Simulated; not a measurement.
Values are calculated unless marked as measured or tabulated.
Neutral copernicium, configuration [Rn] 5f14 6d10 7s2 (a chosen configuration; the ground configuration is not known). Level of theory: scalar-relativistic Kohn-Sham, exchange-only LDA, spin-polarised, spherical densities, finite nucleus; Fermi nuclear charge, rms radius 6.07 fm (estimated from 0.836 A^(1/3) + 0.57 fm) (a radial shooting solver on a logarithmic mesh with Libxc functionals).

Local quantities along the radius. ELF = 1/(1 + alpha^2) is the electron localisation function; alpha = (tau - tau_W)/tau_unif compares the Pauli kinetic energy density with that of the uniform gas (summed over spins). tau is taken from the large components.

r (bohr),ELF,alpha
0.0007464,1.000,0.01413
0.001053,1.000,0.01875
0.001473,0.999,0.02607
0.002078,0.998,0.03929
0.002908,0.996,0.06438
0.004102,0.986,0.1207
0.005787,0.936,0.2611
0.008097,0.727,0.6123
0.01142,0.390,1.250
0.01611,0.379,1.280
0.02255,0.650,0.7337
0.0318,0.749,0.5788
0.04486,0.486,1.028
0.06277,0.389,1.254
0.08855,0.684,0.6796
0.1239,0.487,1.026
0.1748,0.448,1.109
0.2465,0.696,0.6604
0.345,0.313,1.483
0.4866,0.606,0.8062
0.6865,0.539,0.9257
0.9606,0.456,1.093
1.355,0.551,0.9025
1.911,0.500,0.9997
2.675,0.419,1.178
3.773,0.199,2.005
5.279,0.026,6.104
7.447,0.001,42.21

On this mesh the ELF has minima near r = 0.014, 0.053, 0.15, 0.34, 0.81 bohr, which separate the shells, and maxima near 0.032 (0.75), 0.089 (0.68), 0.25 (0.70), 0.58 (0.64), 1.4 (0.55).

Timing: the run behind this took 0.49 s on one thread (processor not recorded).
